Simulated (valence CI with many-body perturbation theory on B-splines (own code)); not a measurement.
The numbers below are computed, except where a source is named.
# Level structure of Rf I

Method: relativistic CI+MBPT: four valence electrons over a frozen Dirac-Fock core [Rn] 5f14, a basis of 7 s, 7 p, 8 d, 6 f, 4 g, 1 h functions for each j, with the one-electron correlation potential Σ1, the two-electron term Σ2, the three-electron term Σ3, Breit, model QED; selected CI, second order for the rest, scaled by the run's own slope (own B-spline code, finite nucleus).

With an open or low-lying d shell, typical errors are a few hundred cm⁻¹, and configurations can be misplaced against each other by 1,000 to 3,000. Among the levels kept, up to 440 cm⁻¹ of a level comes from second order outside the variational space, and about a tenth of that is noise between levels of different J, which matters for small intervals.

Levels 91 to 120 of 120, with energies above the lowest level, 6d2 7s2 3F_2. "Leading %" is the weight of the configuration and term that name the level; weights of strongly mixed levels are sums over their largest components and can fall short. In the jj column 3d3/2^4 stands for four electrons in 3d with j = 3/2.

```
No.  Configuration  Term  J  E (cm⁻¹)  Leading %    Second component                   Leading jj
 91      6d 7s2 7d    3P  0     38703         52   28 % 6d 7s2 7d 1S      6d3/2 7s^2 7d3/2 (80 %)
 92      6d2 7s 7p   5D°  2     38714         26   8 % 6d2 7s 7p 3F°  6d3/2 6d5/2 7s 7p1/2 (24 %)
 93         6d3 7s    3F  3     39200         52      23 % 6d3 7s 3D      6d3/2 6d5/2^2 7s (56 %)
 94         6d3 7s    3F  2     39358         17   17 % 6d 7s 7p2 5F      6d3/2 7s 7p1/2^2 (26 %)
 95      6d2 7s 7p   3F°  2     39416         49                          6d3/2^2 7s 7p3/2 (29 %)
 96         6d3 7s    3P  1     39556         31      14 % 6d3 7s 3D      6d3/2^2 6d5/2 7s (30 %)
 97         6d3 7s    3F  4     39768         51      24 % 6d3 7s 1G      6d3/2 6d5/2^2 7s (64 %)
 98      6d2 7s 7p   3D°  1     39968         27  17 % 6d 7s2 8p 3D°  6d3/2 6d5/2 7s 7p3/2 (20 %)
 99      6d 7s2 9s    3D  2     40004         45   30 % 6d 7s2 9s 1D         6d3/2 7s^2 9s (75 %)
100      6d 7s2 9s    3D  1     40067         72       5 % 6d3 7s 3D         6d3/2 7s^2 9s (72 %)
101         6d3 7s    3F  3     40125         56      11 % 6d3 7s 3D      6d3/2 6d5/2^2 7s (46 %)
102      6d2 7s 7p   3F°  4     40312         51  13 % 6d2 7s 7p 5D°  6d3/2 6d5/2 7s 7p3/2 (35 %)
103      6d2 7s 7p   5S°  2     40384         20   9 % 6d2 7s 7p 5P°      6d3/2^2 7s 7p3/2 (24 %)
104      6d2 7s 7p   3F°  3     40456         35  16 % 6d2 7s 7p 3G°  6d3/2 6d5/2 7s 7p3/2 (37 %)
105      6d2 7s 7p   5F°  5     40611         38  29 % 6d2 7s 7p 3H°      6d5/2^2 7s 7p3/2 (29 %)
106         6d3 7s    3P  2     40694         21      18 % 6d3 7s 3D            6d5/2^3 7s (26 %)
107      6d2 7s 7p   5P°  2     40942         48  12 % 6d2 7s 7p 3P°      6d5/2^2 7s 7p1/2 (48 %)
108         6d3 7s    3F  4     41109         76       5 % 6d3 7s 3G      6d3/2 6d5/2^2 7s (72 %)
109      6d2 7s 7p   3G°  4     41143         22  15 % 6d2 7s 7p 5D°  6d3/2 6d5/2 7s 7p3/2 (36 %)
110      6d2 7s 7p   5P°  1     41374         24  16 % 6d2 7s 7p 3D°  6d3/2 6d5/2 7s 7p3/2 (28 %)
111      6d2 7s 7p   3G°  3     41459         26  22 % 6d2 7s 7p 5D°  6d3/2 6d5/2 7s 7p3/2 (27 %)
112      6d 7s2 9p   3F°  2     41845         11  11 % 6d 7s2 8p 1D°      6d5/2 7s^2 8p1/2 (32 %)
113      6d 7s2 8p   3D°  3     41879         24  15 % 6d 7s2 8p 3F°      6d5/2 7s^2 8p1/2 (35 %)
114         6d3 7s    3P  0     42002         79          7 % 6d4 3P      6d3/2 6d5/2^2 7s (72 %)
115      6d 7s2 9p   3F°  2     42259         40  20 % 6d 7s2 9p 1D°      6d3/2 7s^2 9p1/2 (68 %)
116      6d 7s2 9p   1P°  1     42368         26  23 % 6d 7s2 9p 3P°      6d3/2 7s^2 9p1/2 (68 %)
117      6d2 7s 7p   5P°  3     42474         31  24 % 6d2 7s 7p 5D°  6d3/2 6d5/2 7s 7p3/2 (67 %)
118         6d3 7s    3P  2     42672         44      11 % 6d3 7s 3F      6d3/2 6d5/2^2 7s (50 %)
119      6d 7s2 9p   3D°  2     42679         20  15 % 6d 7s2 9p 3F°      6d3/2 7s^2 9p3/2 (44 %)
120      6d 6f 7s2   3G°  4     42744         23  19 % 6d 6f 7s2 3H°      6d3/2 6f7/2 7s^2 (45 %)
```

Names give the largest LS component (configuration and term), which can be under half, so a name can repeat, a term be missing and a line seem to break the LS rules; names also repeat where a configuration has a term twice.

The run behind this took 17 min (wall time) on one thread of Intel Xeon at 2.3 GHz. The host was shared with other jobs, which can slow a run.
